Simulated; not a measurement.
Ionisation ladder of uranium, from U25+ to U36+. Each ion is in the ground configuration listed by NIST, and IE = E(next ion) - E(this ion). All-electron calculation, scalar-relativistic Kohn-Sham, r2SCAN, spin-unpolarised, spherical densities, finite nucleus; meta-GGA in the generalised Kohn-Sham scheme; Fermi nuclear charge, rms radius 5.8571 fm. Program: a radial shooting solver on a logarithmic mesh with Libxc functionals.

species           configuration  E (hartree)  IE, Delta-SCF (eV)  <r> HOMO (bohr)  IE, NIST (eV)    kind  error (eV)
U25+     [Kr] 4d10 4f14 5s2 5p5  -27720.3891              771.12            0.686            770  theory        +1.1
U26+     [Kr] 4d10 4f14 5s2 5p4  -27692.0510              803.85            0.681            800  theory        +3.9
U27+     [Kr] 4d10 4f14 5s2 5p3  -27662.5099              836.69            0.676            840  theory        -3.3
U28+     [Kr] 4d10 4f14 5s2 5p2  -27631.7620              869.60            0.671            930  theory       -60.4
U29+     [Kr] 4d10 4f14 5s2 5p1  -27599.8047              902.60            0.667            970  theory       -67.4
U30+         [Kr] 4d10 4f14 5s2  -27566.6349              1061.0            0.612           1070  theory        -9.0
U31+         [Kr] 4d10 4f14 5s1  -27527.6428              1096.8            0.608           1110  theory       -13.2
U32+             [Kr] 4d10 4f14  -27487.3350              1297.9            0.338           1210  theory       +87.9
U33+             [Kr] 4d10 4f13  -27439.6372              1361.6            0.334           1290  theory       +71.6
U34+             [Kr] 4d10 4f12  -27389.5984              1426.4            0.331           1370  theory       +56.4
U35+             [Kr] 4d10 4f11  -27337.1788              1492.3            0.327           1440  theory       +52.3
U36+             [Kr] 4d10 4f10  -27282.3391              1559.2            0.324           1520  theory       +39.2

Reference values: NIST Atomic Spectra Database (exp. = measured, semi-emp. = semi-empirical, theory = theoretical value adopted there). The ionisation energy per charge of the ion left behind rises most, in proportion, at U32+ ([Kr] 4d10 4f14), from 34.276 to 39.331 eV. Spin polarisation and multiplet splitting are left out, so open shells lie too high by an amount that depends on their filling. Spin-orbit splitting is averaged out at the scalar-relativistic level.

Beside tabulated values, note that spin-unpolarised runs miss the spin-polarisation part of the exchange energy of open shells, and scalar-relativistic runs lack spin-orbit coupling.

Run times: 13 timed runs behind this took 0.1 to 3.3 s of wall time each (median 0.12 s), on one thread (processor not recorded).
